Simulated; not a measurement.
C5H4CuF6O2P⁺, that is Cu(hfac)(PH3) with one electron fewer. The state is a doublet with charge 1. Geometry PBE-D4/def2-SVP; atoms count from 1.

Cartesian coordinates in Å:
```
Cu -1.715 -0.007 0.001
O -0.399 1.251 -0.562
C 0.861 1.105 -0.491
C 1.661 2.333 -1.049
F 1.271 3.432 -0.398
F 1.389 2.457 -2.352
F 2.975 2.156 -0.881
C 1.566 -0.004 0.005
C 0.862 -1.121 0.483
C 1.661 -2.367 1.000
F 1.241 -2.672 2.229
F 2.973 -2.108 1.026
F 1.424 -3.389 0.172
O -0.398 -1.271 0.543
H 2.662 0.000 0.014
P -4.023 0.043 0.053
H -4.686 0.698 -1.026
H -4.631 0.679 1.174
H -4.693 -1.215 0.058
```

Single mean-field runs in def2-TZVP are fitted with def2-universal-jkfit. No other spin state of charge 1 was run.

Question: Estimate the Mulliken populations from the PBE0/def2-TZVP orbitals of the program.

Answer: 
| atom | charge (e) | spin (α − β) | d electrons |
| --- | --- | --- | --- |
| Cu1 | 0.32 | 0.52 | 9.50 |
| O2 | -0.33 | 0.21 | – |
| C3 | 0.41 | -0.02 | – |
| C4 | 0.46 | 0.03 | – |
| F5 | -0.12 | 0.00 | – |
| F6 | -0.12 | 0.00 | – |
| F7 | -0.12 | 0.01 | – |
| C8 | -0.47 | 0.02 | – |
| C9 | 0.41 | -0.02 | – |
| C10 | 0.46 | 0.03 | – |
| F11 | -0.12 | 0.00 | – |
| F12 | -0.12 | 0.00 | – |
| F13 | -0.12 | 0.00 | – |
| O14 | -0.33 | 0.21 | – |
| H15 | 0.22 | 0.00 | – |
| P16 | 0.04 | -0.02 | – |
| H17 | 0.18 | 0.00 | – |
| H18 | 0.18 | 0.00 | – |
| H19 | 0.18 | 0.00 | – |
Mulliken values and Mayer orders depend strongly on the basis.

Question: Where does the spin sit?

Answer: Summed by element: Cu 0.52, O 0.42, C 0.05, F 0.02, H 0.00, P -0.02, of 1 unpaired in all. Largest on single atoms: Cu1 0.52, O2 0.21, O14 0.21.

Question: And the Mayer bond orders between bonded heavy atoms (over 0.3)?

Answer: Cu1–O2 0.69 (1.91 Å); Cu1–O14 0.69 (1.90 Å); Cu1–P16 0.85 (2.31 Å); O2–C3 1.32 (1.27 Å); C3–C4 0.98 (1.57 Å); C3–C8 1.33 (1.40 Å); C4–F5 1.17 (1.34 Å); C4–F6 1.17 (1.34 Å); C4–F7 1.17 (1.34 Å); C8–C9 1.33 (1.40 Å); C9–C10 0.98 (1.57 Å); C9–O14 1.32 (1.27 Å); C10–F11 1.17 (1.33 Å); C10–F12 1.17 (1.34 Å); C10–F13 1.17 (1.34 Å).
